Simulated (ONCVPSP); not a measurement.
# Cutoff test, Pa (Z = 91), ONCV

ONCVPSP 4.0.1 input, shortened (lines: element, Z, core and valence counts, functional; n l f; lmax; l rc ep ncon nbas qcut; lloc lpopt rc5 dvloc0; l nproj debl; icmod fcfact rcfact), PBEsol, scalar-relativistic:

```
  Pa 91.00   13    5  -116133      upf
    1    0    2.00
    2    0    2.00
    2    1    6.00
    3    0    2.00
    3    1    6.00
    3    2   10.00
    4    0    2.00
    4    1    6.00
    4    2   10.00
    4    3   14.00
    5    0    2.00
    5    1    6.00
    5    2   10.00
    5    3    2.00
    6    0    2.00
    6    1    6.00
    6    2    1.00
    7    0    2.00
    3
    0    2.45    0.00    4    7    4.70
    1    1.90    0.00    4    8    4.40
    2    3.60    0.00    3    8    5.00
    3    1.70    0.00    4    9   10.30
    4    5    1.40    0.00
    0    3    2.20
    1    1    3.60
    2    2    3.50
    3    2    1.00
    2    0.35    0.65
```

For each optimised wave give the share of its norm inside rc, the residual kinetic energy above qcut (Ha) and the cutoffs (Ha) for errors of 10, 1, 0.1 and 0.01 mHa per electron.

```csv
wave,norm inside rc,residual KE,10 mHa,1 mHa,0.1 mHa,0.01 mHa
6s,0.961,1.5e-05,6.2,8.2,9.8,13.0
7s,0.083,2.6e-05,4.8,8.0,10.0,15.1
s projector 3,0.145,7.1e-04,8.1,10.8,17.9,31.7
6p,0.565,3.4e-03,7.8,20.5,53.3,62.9
6d,0.652,4.0e-10,3.2,4.6,5.8,6.8
d projector 2,0.207,1.6e-06,6.0,9.6,10.8,11.7
5f,0.650,7.5e-07,32.2,39.0,44.2,48.2
f projector 2,0.141,6.4e-07,30.8,38.3,44.2,48.6
```

The occupied waves need 39 Ha and 53 Ha for 1 and 0.1 mHa. Note: ghosts flagged at negative energy: p at -25.7 eV; GHOST(+) flagged for s at 4.3 eV, d at 118.3 eV. A true bound ghost makes a file unfit for plane-wave use. 2 of 4 tests not solved or not reliable.

Run time: the ONCVPSP run behind this took 8.9 s of wall time on one thread (processor not recorded).
